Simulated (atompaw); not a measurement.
## Sb (Z = 51): PAW (atompaw) pseudisation with LDA (PW92), scalar-relativistic reference atom.

Input for atompaw 4.2.0.5:

```
Sb 51
LDA-PW scalarrelativistic loggrid 1500 logderivrange -14 5 476
5 5 4 0 0 0
5 1 1
0 0 0
c
c
c
v
v
c
c
v
v
c
v
2
1.30 1.25 1.25 1.25
n
n
y
-3.25
n
custom polynom vanderbiltortho gaussian
3 1 ultrasoft
1.05
1.15
1.05
1.30
1.30
1.30
PWSCFOUT
UPFDX 0.0125d0 UPFXMIN -7.d0 UPFZMESH 51.d0
END
```

Command:

```bash
atompaw < Sb.input > Sb.log
```

The program printed (summary file):

```
Completed calculations for Sb (AE)

 Exchange-correlation type: LDA, Perdew-Wang correlation

 Radial integration grid is logarithmic
 r0 =   1.7079462E-04 h =   8.7105254E-03   n =      1500 rmax =   8.0000000E+01

 Scalar relativistic calculation

 AEatom converged in  24 iterations
   nz     =  51.00
   delta  =       2.361394597100E-17

 All Electron Orbital energies:
  n  l      occupancy      energy
  1  0      2.0000000E+00 -2.2262459E+03
  2  0      2.0000000E+00 -3.3999987E+02
  3  0      2.0000000E+00 -6.7719226E+01
  4  0      2.0000000E+00 -1.2277064E+01
  5  0      2.0000000E+00 -2.1914900E+00
  2  1      6.0000000E+00 -3.0555565E+02
  3  1      6.0000000E+00 -5.6490080E+01
  4  1      6.0000000E+00 -8.8297018E+00
  5  1      1.0000000E+00 -1.4998942E+00
  3  2      1.0000000E+01 -3.9303218E+01
  4  2      1.0000000E+01 -3.8213050E+00

 Total energy
   Total                    :   -12950.11533576646980

 ---
 Completed calculations for Sb (SC)

 Exchange-correlation type: LDA, Perdew-Wang correlation

 Radial integration grid is logarithmic
 r0 =   1.7079462E-04 h =   8.7105254E-03   n =      1500 rmax =   8.0000000E+01

 Scalar relativistic calculation

 SCatom converged in   4 iterations
   nz     =  51.00
   delta  =       2.636631796463E-16

 Valence Electron Orbital energies:
  n  l      occupancy      energy
   4  0      2.0000000E+00 -1.2277064E+01
   5  0      2.0000000E+00 -2.1914900E+00
   4  1      6.0000000E+00 -8.8297018E+00
   5  1      1.0000000E+00 -1.4998942E+00
   4  2      1.0000000E+01 -3.8213050E+00

 Total energy
   Total                    :   -12950.11533576765032
   Valence                  :     -760.19570828010797

 PAW parameters:
       lmax =            2
         rc =    1.3106595429868755
        irc =         1028
   rc_shape =    1.2547947966977753
    rc_vloc =    1.2547947966977753
    rc_core =    1.2547947966977753
   Vloc: Non norm-conserving form with l= 3;e=   1.0000E+00
   Projector type: polynomial pseudization + Vanderbilt ortho.
   Gaussian compensation charge shape with gausstol =   1.0000E-04

 Number of basis functions     6
 No.   n  nodes  l      Energy         Cp coeff         Occ
  1    4    3    0   -0.1227706E+02  0.9607019E+00  0.2000000E+01
  2    5    4    0   -0.2191490E+01  0.4394557E+01  0.2000000E+01
  3    4    2    1   -0.8829702E+01  0.7148769E+00  0.6000000E+01
  4    5    3    1   -0.1499894E+01  0.1181361E+02  0.1000000E+01
  5    4    1    2   -0.3821305E+01  0.1787606E+03  0.1000000E+02
  6  999    2    2   -0.3250000E+01  0.7080638E+02  0.0000000E+00

 Eigenvalues of overlap operator (in the basis of projectors):
    1        2.65808611E-01
    2        6.47533978E-01
    3        8.48044586E-01
    4        2.41452198E+01
    5        3.38350940E+02
    6        1.50614504E+04

 Orbital leakage outside PAW augmentation regions
   orb  is_core?  %out_of_sphere
   1 0    T           0.00
   2 0    T           0.00
   3 0    T           0.00
   4 0    F           4.12
   5 0    F          89.94
   2 1    T           0.00
   3 1    T           0.00
   4 1    F           7.70
   5 1    F          94.27
   3 2    T           0.00
   4 2    F          21.61

 Summary of PAW energies
   Total valence energy     :   -760.19619659837190
   Smooth energy            :    424.10888060828455
   One center               :  -1184.30507720665651
   Smooth kinetic           :    151.11930360664576
   Vloc energy              :    -10.36530883219739
   Smooth exch-corr         :    -36.32867892135293
   One-center xc            :   -291.76473395407709
```

The run took about 1.5 s on one core of a shared server CPU.
